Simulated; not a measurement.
Problem. The mean radii <r> (bohr) of the occupied orbitals of an atom or ion are listed with their occupations. Method: scalar-relativistic Kohn-Sham, BLYP, spin-polarised, spherical densities, finite nucleus; Fermi nuclear charge, rms radius of each element as measured or else 0.836 A^(1/3) + 0.57 fm; computed with a radial shooting solver on a logarithmic mesh with Libxc functionals.

orbital  occ.      <r>
1s          2  0.01162
2s          2  0.04865
2p          6  0.04685
3s          2   0.1245
3p          6   0.1304
3d         10   0.1188
4s          2   0.2488
4p          6   0.2645
5s          2   0.4224

Name the element and its charge. Open shells, if any, are filled with parallel spins first.

Solution. Z = 102, nobelium, charge +64: No64+ in [Kr] 5s2. The 1s radius gives Z: for a bare nucleus <r> = (2 gamma + 1)/(2Z) with gamma = sqrt(1 - (Z/c)^2), 0.01145 bohr for Z = 102, and screening makes it slightly larger (0.01162 here). The occupations add up to 38, and the charge is Z minus that.

Timing: the run behind this took 0.21 s of wall time on one thread (processor not recorded).
